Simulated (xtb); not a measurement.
xtb input (GFN1-xTB):

```bash
xtb mol.xyz --gfn 1 --sp --chrg -1 --uhf 0
```
mol.xyz:
```
5

C      1.58735532     1.00250970     0.74862223
C      0.60003846     0.34711470     0.36065882
C     -0.51716083    -0.45249610     0.06311566
O     -1.14520493    -0.53716195    -0.99400345
H     -0.85975827    -1.08547426     0.91764740
```

Output:

```
           -------------------------------------------------
          |                Calculation Setup                |
           -------------------------------------------------

           -------------------------------------------------
          |                 G F N 1 - x T B                 |
           -------------------------------------------------

        Reference                      10.1021/acs.jctc.7b00118
      * Hamiltonian:
        H0-scaling (s, p, d)           1.850000    2.250000    2.000000
        zeta-weighting                 0.000000
      * Dispersion:
        s8                             2.400000
        a1                             0.630000
        a2                             5.000000
        s9                             0.000000
      * Repulsion:
        kExp                           1.500000
        rExp                           1.000000
      * Coulomb:
        alpha                          2.000000
        third order                    atomic
        anisotropic                    false
      * Halogen bond correction:
        rad-scale                      1.300000
        damping                        0.440000

          ...................................................
          :                      SETUP                      :
          :.................................................:
          :  # basis functions                  18          :
          :  # atomic orbitals                  18          :
          :  # shells                           10          :
          :  # electrons                        20          :
          :  # halogen bonds                     0          :
          :  max. iterations                   250          :
          :  Hamiltonian                  GFN1-xTB          :
          :  restarted?                      false          :
          :  GBSA solvation                  false          :
          :  PC potential                    false          :
          :  electronic temp.          300.0000000     K    :
          :  accuracy                    1.0000000          :
          :  -> integral cutoff          0.2500000E+02      :
          :  -> integral neglect         0.1000000E-07      :
          :  -> SCF convergence          0.1000000E-05 Eh   :
          :  -> wf. convergence          0.2000000E-04 e    :
          :  Broyden damping             0.4000000          :
          :  net charge                         -1          :
          :  unpaired electrons                  0          :
          ...................................................

 iter      E             dE          RMSdq      gap      omega  full diag
   1    -11.7068223 -0.117068E+02  0.100E+01    3.38       0.0  T
   2    -11.7990783 -0.922560E-01  0.609E+00    1.77       1.0  T
   3    -11.8028898 -0.381148E-02  0.292E+00    2.27       1.0  T
   4    -11.8050405 -0.215064E-02  0.227E-01    2.03       1.0  T
   5    -11.8051149 -0.744716E-04  0.123E-01    2.12       1.0  T
   6    -11.8051964 -0.815181E-04  0.256E-02    2.09       1.7  T
   7    -11.8051987 -0.227223E-05  0.874E-03    2.08       5.1  T
   8    -11.8051991 -0.336257E-06  0.180E-03    2.08      24.8  T
   9    -11.8051991 -0.109065E-07  0.210E-04    2.08     213.4  T
  10    -11.8051991 -0.203642E-09  0.407E-07    2.08  100000.0  T
  11    -11.8051991  0.142109E-13  0.192E-07    2.08  100000.0  T

   *** convergence criteria satisfied after 11 iterations ***

         #    Occupation            Energy/Eh            Energy/eV
      -------------------------------------------------------------
         1        2.0000           -0.5558492             -15.1254
       ...           ...                  ...                  ...
         4        2.0000           -0.3547381              -9.6529
         5        2.0000           -0.3436584              -9.3514
         6        2.0000           -0.3312210              -9.0130
         7        2.0000           -0.2297256              -6.2512
         8        2.0000           -0.2026216              -5.5136
         9        2.0000           -0.1863396              -5.0706
        10        2.0000           -0.1505674              -4.0971 (HOMO)
        11                         -0.0741741              -2.0184 (LUMO)
        12                          0.0508780               1.3845
        13                          0.0866961               2.3591
        14                          0.0984331               2.6785
        15                          0.4134037              11.2493
       ...                                ...                  ...
        18                          1.2934764              35.1973
      -------------------------------------------------------------
                  HL-Gap            0.0763933 Eh            2.0788 eV
             Fermi-level           -0.1123707 Eh           -3.0578 eV

 SCC (total)                   0 d,  0 h,  0 min,  0.004 sec
 SCC setup                      ...        0 min,  0.000 sec (  3.293%)
 Dispersion                     ...        0 min,  0.000 sec (  1.547%)
 classical contributions        ...        0 min,  0.000 sec (  0.883%)
 integral evaluation            ...        0 min,  0.001 sec ( 18.416%)
 iterations                     ...        0 min,  0.002 sec ( 41.052%)
 molecular gradient             ...        0 min,  0.001 sec ( 28.770%)
 printout                       ...        0 min,  0.000 sec (  5.580%)

         :::::::::::::::::::::::::::::::::::::::::::::::::::::
         ::                     SUMMARY                     ::
         :::::::::::::::::::::::::::::::::::::::::::::::::::::
         :: total energy             -11.650679069053 Eh    ::
         :: gradient norm              0.040088112296 Eh/a0 ::
         :: HOMO-LUMO gap              2.078767281473 eV    ::
         ::.................................................::
         :: SCC energy               -11.805199061263 Eh    ::
         :: -> electrostatic           0.181849625337 Eh    ::
         :: repulsion energy           0.155707446847 Eh    ::
         :: dispersion energy         -0.001187454637 Eh    ::
         :: halogen bond corr.         0.000000000000 Eh    ::
         :: add. restraining           0.000000000000 Eh    ::
         :: total charge              -1.000000000000 e     ::
         :::::::::::::::::::::::::::::::::::::::::::::::::::::

           -------------------------------------------------
          |                Property Printout                |
           -------------------------------------------------

    * Orbital Energies and Occupations

         #    Occupation            Energy/Eh            Energy/eV
      -------------------------------------------------------------
         1        2.0000           -0.5558492             -15.1254
         2        2.0000           -0.4273540             -11.6289
         3        2.0000           -0.3860959             -10.5062
         4        2.0000           -0.3547381              -9.6529
         5        2.0000           -0.3436584              -9.3514
         6        2.0000           -0.3312210              -9.0130
         7        2.0000           -0.2297256              -6.2512
         8        2.0000           -0.2026216              -5.5136
         9        2.0000           -0.1863396              -5.0706
        10        2.0000           -0.1505674              -4.0971 (HOMO)
        11                         -0.0741741              -2.0184 (LUMO)
        12                          0.0508780               1.3845
        13                          0.0866961               2.3591
        14                          0.0984331               2.6785
        15                          0.4134037              11.2493
Note: The following floating-point exceptions are signalling: IEEE_DENORMAL
normal termination of xtb
        16                          0.5065680              13.7844
        17                          0.8245858              22.4381
        18                          1.2934764              35.1973
      -------------------------------------------------------------
                  HL-Gap            0.0763933 Eh            2.0788 eV
             Fermi-level           -0.1123707 Eh           -3.0578 eV

  Mulliken/CM5 charges         n(s)   n(p)   n(d)
     1C    -0.50361 -0.50375   1.611  2.893  0.000
     2C    -0.16118 -0.16289   1.105  3.056  0.000
     3C     0.34621  0.33610   1.029  2.624  0.000
     4O    -0.61648 -0.66562   1.747  4.869  0.000
     5H    -0.06495 -0.00383   1.065  0.000  0.000

Wiberg/Mayer (AO) data.
largest (>0.10) Wiberg bond orders for each atom

 ---------------------------------------------------------------------------
     #   Z sym  total        # sym  WBO       # sym  WBO       # sym  WBO
 ---------------------------------------------------------------------------
     1   6 C    2.916 --     2 C    2.661     4 O    0.117     3 C    0.112
     2   6 C    3.963 --     1 C    2.661     3 C    1.213
     3   6 C    3.886 --     4 O    1.624     2 C    1.213     5 H    0.937
                             1 C    0.112
     4   8 O    1.865 --     3 C    1.624     1 C    0.117
     5   1 H    1.024 --     3 C    0.937
 ---------------------------------------------------------------------------

Topologies differ in total number of bonds
Writing topology from bond orders to xtbtopo.mol

 dipole moment from electron density (au)
     X       Y       Z
  -1.1258  -1.0547   0.3072  total (Debye):    3.998

           -------------------------------------------------
          | TOTAL ENERGY              -11.650679069053 Eh   |
          | GRADIENT NORM               0.040088112296 Eh/α |
          | HOMO-LUMO GAP               2.078767281473 eV   |
           -------------------------------------------------

------------------------------------------------------------------------
------------------------------------------------------------------------
 total:
 SCF:
```
